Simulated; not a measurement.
The cluster Mo₂C₂, relaxed as a singlet with RKS PBE0-D4/def2-TZVP, starting from the GFN2-xTB geometry. Force threshold 0.02 eV/Å.

In the def2 sets Mo takes a core potential; there is no spin–orbit coupling. The restricted singlet is unstable towards broken spin symmetry in Hartree–Fock (as tested in another run); at PBE0-D4/def2-TZVP this wasn't settled. Another isomer (triplet) lies 0.62 eV lower at PBE0-D4/def2-TZVP; other spin states weren't run for this one.

Start:

Cartesian coordinates in Å:
```
Mo 1.0811 0.8209 -0.5270
Mo -1.1095 0.7530 0.5641
C 0.3146 -0.7954 0.5864
C -0.2863 -0.7784 -0.6234
```

| step | energy (eV) | largest force component (eV/Å) | SCF passes |
| --- | --- | --- | --- |
| 1 | -5775.4224 | 5.452 | 34 |
| 2 | -5776.8635 | 1.856 | 42 |
| 3 | -5777.0482 | 0.603 | 37 |
| 4 | -5777.0526 | 0.582 | 37 |
| 5 | -5777.0696 | 0.009 | 30 |
| 6 | -5777.0696 | 0.007 | 31 |
| 7 | -5777.0698 | 0.033 | 34 |
| 8 | -5777.0705 | 0.042 | 32 |
| 9 | -5777.0720 | 0.103 | 37 |
| 10 | -5777.0778 | 0.123 | 36 |
| 11 | -5777.1306 | 0.572 | 41 |
| 12 | -5777.1330 | 0.590 | 33 |
| 13 | -5777.3452 | 1.370 | 40 |
| 14 | -5777.4172 | 1.327 | 36 |
| 15 (rejected) | -5777.0749 | 1.968 | 43 |
| 16 | -5777.4801 | 0.811 | 36 |
| 17 | -5777.5259 | 0.582 | 41 |
| 18 | -5777.5541 | 0.310 | 38 |
| 19 | -5777.5570 | 0.024 | 32 |
| 20 (rejected) | -5777.5570 | 0.041 | 34 |
| 21 | -5777.5571 | 0.003 | 34 |

Force components are those of the run's own axes.

End:

Cartesian coordinates in Å:
```
Mo 0.779 0.923 -0.608
Mo -0.812 0.864 0.651
C 0.030 -0.910 0.659
C 0.003 -0.877 -0.702
```

By distances, no bond broke or formed. The bond that changes most is Mo1–Mo2, from 2.45 to 2.03 Å (atoms count from 1).

The force fell under the threshold at step 5, but the optimiser went on and released 0.487 eV more. No frequencies were taken in this run, so the end may be a saddle point.

Run time 45 s (4 threads of Arm Neoverse V1 on a shared host).
